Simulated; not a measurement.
Results at the PBE0-D4/def2-TZVP geometry: HOMO energy (ωB97M-V/def2-TZVPP) -9.97 eV; size of the dipole moment (PBE/def2-TZVPP) 1.37 D; LUMO energy (PBE0/def2-TZVPP) -0.33 eV.

Each molecule was computed in one conformer, which needn't be the lowest.

**Question.** Which molecule gave them?
A. `NC(=S)[O][AlH2]`
B. `O[SiH](I)CF`
C. `BB1OC1F`
D. `CC[S][SnH3]`

**Answer.** B. The others give `NC(=S)[O][AlH2]`: -8.28, 4.90, -1.90; `BB1OC1F`: -10.29, 1.40, -2.48; `CC[S][SnH3]`: -8.89, 1.49, -0.38.

Wall-clock time of a run on species here: PBE0-D4/def2-TZVP vibrational analysis, 1.8 min. It ran on 2 threads of Arm Neoverse V1. Shared host; development build.
